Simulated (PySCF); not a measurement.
Radial density of Bk³⁺ (berkelium, charge +3)

B2PLYP, [Rn] 5f8, high-spin 7F determinant. Calculation: PySCF 2.14, in cc-pVTZ-X2C; scalar relativity by spin-free X2C-1e.

```json
{"r (bohr)": "0.0110", "4πr²ρ (e/bohr)": "135.8", "4πr²(ρα − ρβ)": "0.0003"}
{"r (bohr)": "0.0185", "4πr²ρ (e/bohr)": "127.8", "4πr²(ρα − ρβ)": "0.0005"}
{"r (bohr)": "0.0311", "4πr²ρ (e/bohr)": "182.8", "4πr²(ρα − ρβ)": "-0.0014"}
{"r (bohr)": "0.0522", "4πr²ρ (e/bohr)": "171.8", "4πr²(ρα − ρβ)": "-0.0017"}
{"r (bohr)": "0.0879", "4πr²ρ (e/bohr)": "170.0", "4πr²(ρα − ρβ)": "0.1483"}
{"r (bohr)": "0.148", "4πr²ρ (e/bohr)": "150.3", "4πr²(ρα − ρβ)": "1.0179"}
{"r (bohr)": "0.249", "4πr²ρ (e/bohr)": "136.2", "4πr²(ρα − ρβ)": "1.4153"}
{"r (bohr)": "0.418", "4πr²ρ (e/bohr)": "67.49", "4πr²(ρα − ρβ)": "0.0523"}
{"r (bohr)": "0.703", "4πr²ρ (e/bohr)": "43.02", "4πr²(ρα − ρβ)": "4.9248"}
{"r (bohr)": "1.18", "4πr²ρ (e/bohr)": "17.69", "4πr²(ρα − ρβ)": "4.9593"}
{"r (bohr)": "1.99", "4πr²ρ (e/bohr)": "4.711", "4πr²(ρα − ρβ)": "0.8106"}
{"r (bohr)": "3.35", "4πr²ρ (e/bohr)": "0.1640", "4πr²(ρα − ρβ)": "0.0174"}
{"r (bohr)": "5.63", "4πr²ρ (e/bohr)": "0.0002657", "4πr²(ρα − ρβ)": "0.0000"}
```

Densities and radii are taken from the X2C orbitals without a picture-change correction, which distorts them close to the nucleus.

Spin-orbit coupling, absent here, splits the open shell strongly.

Cost: the PySCF run behind this took 13 s of wall time on 2 threads of Arm Neoverse V1. The host was shared with other jobs. Work shared with other runs, such as the integrals, isn't counted.
